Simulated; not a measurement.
Results of a calculation; reference values are marked as such.
Coulomb parameter of the 4d shell of the molybdenum ion Mo2+ in the model configuration [Kr] 4d3 5s1, as a second difference U = [E(n + 0.5) + E(n - 0.5) - 2 E(n)] / (0.5)^2 with all orbitals relaxed. "Bare": the charge of the atom changes with n. "Screened": the 5s shell takes up the change at fixed total charge, which measures U(4d,4d) + U(5s,5s) - 2 U(4d,5s). Code: a radial shooting solver on a logarithmic mesh with Libxc functionals. Model: scalar-relativistic Kohn-Sham, r2SCAN, spin-unpolarised, spherical densities, finite nucleus; meta-GGA in the generalised Kohn-Sham scheme; Fermi nuclear charge, rms radius 4.4091 fm. Estimate both.

Answer. U(bare) = 11.741 eV, U(screened by 5s) = 1.081 eV, against the Slater integral F0(4d,4d) = 14.898 eV with frozen orbitals.

Time and hardware: 5 timed runs behind this took 0.09 s of wall time each, on one thread (processor not recorded).
